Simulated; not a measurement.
Values are calculated unless marked as measured or tabulated.
Species: Am62+. Configuration: [Ar] 3d10 4s2 4p3 (the NIST ground configuration). Code: a radial shooting solver on a logarithmic mesh with Libxc functionals. Model: scalar-relativistic Kohn-Sham, exchange-only LDA, spin-polarised, spherical densities, point nucleus; open shells are filled with parallel spins first (spin-orbit coupling, left out, can overturn this in heavy ions).

Normalised radial functions P(r) = r R(r), r in bohr:

```
   r/bohr * 3d down, o 4s down (the largest magnitude, 2.83, reaches the edge; | marks zero, & curves that meet)
 0.001731                             *    o
 0.002183                             *    o
 0.002775                             *     o
   0.0035                             *     o
 0.004449                             *     o
 0.005656                             *     o
 0.007132                             *     o
 0.009067                             *    o
  0.01143                             |* o
  0.01454                             o*
  0.01833                          o  | *
   0.0233                      o      |   *
  0.02939                    o        |     *
  0.03736                   o         |        *
   0.0475                      o      |             *
   0.0599                             o                  *
  0.07614                             |       o               *
  0.09603                             |            o             *
   0.1221                             |           o              *
    0.154                             | o                    *
   0.1957                 o           |               *
   0.2468        o                    |       *
   0.3138         o                   |  *
   0.3989                 o           |*
    0.503                         o   *
   0.6395                            o*
   0.8064                             &
```

3d down: eigenvalue -7523.5 eV, 0 radial nodes, <r> = 0.129 bohr, 90 % of the charge inside 0.199 bohr. 4s down: eigenvalue -4690.0 eV, 3 radial nodes at r = 0.0145, 0.0606, 0.160 bohr, <r> = 0.274 bohr, 90 % of the charge inside 0.388 bohr.

The calculation behind this needed 0.2 s of wall time on one thread (processor not recorded).
